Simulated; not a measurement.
The numbers below are computed, except where a source is named.
Isoelectronic series with 7 electrons, all held in the configuration [He] 2s2 2p3, which need not be the ground one along the series. Code: a radial shooting solver on a logarithmic mesh with Libxc functionals. Model: scalar-relativistic Kohn-Sham, r2SCAN, spin-unpolarised, spherical densities, finite nucleus; meta-GGA in the generalised Kohn-Sham scheme; Fermi nuclear charge, rms radius of each element as measured or else 0.836 A^(1/3) + 0.57 fm. Total energies (hartree) and orbital eigenvalues (eV) (* marks an orbital that is empty in some or all of the ions):

Bh100+: E (hartree) -21824.9296; 3p* -16757.04; 3s* -18964.23; 2p -38588.70; 2s -46209.98; 1s -183616.0
Hs101+: E (hartree) -22345.5771; 3p* -17118.93; 3s* -19438.83; 2p -39412.24; 2s -47425.55; 1s -188107.3
Mt102+: E (hartree) -22876.0165; 3p* -17485.60; 3s* -19923.13; 2p -40246.52; 2s -48669.19; 1s -192685.4
Ds103+: E (hartree) -23418.0914; 3p* -17857.11; 3s* -20418.49; 2p -41091.60; 2s -49945.58; 1s -197369.9
Rg104+: E (hartree) -23972.6081; 3p* -18233.49; 3s* -20925.60; 2p -41947.55; 2s -51257.02; 1s -202169.2
Cn105+: E (hartree) -24538.7404; 3p* -18614.80; 3s* -21443.97; 2p -42814.50; 2s -52601.95; 1s -207073.6
Fl107+: E (hartree) -25709.1126; 3p* -19392.36; 3s* -22517.28; 2p -44581.75; 2s -55401.73; 1s -217231.2
Mc108+: E (hartree) -26314.7717; 3p* -19788.70; 3s* -23073.47; 2p -45482.21; 2s -56860.97; 1s -222498.5
Lv109+: E (hartree) -26933.6587; 3p* -20190.16; 3s* -23642.54; 2p -46394.09; 2s -58359.30; 1s -227886.1
Ts110+: E (hartree) -27567.5182; 3p* -20596.77; 3s* -24225.88; 2p -47317.42; 2s -59901.59; 1s -233412.2
Og111+: E (hartree) -28216.4329; 3p* -21008.60; 3s* -24823.67; 2p -48252.33; 2s -61488.54; 1s -239076.9

Time and hardware: 11 timed runs behind this took 0.04 to 0.05 s of wall time each (median 0.04 s), on one thread (processor not recorded).
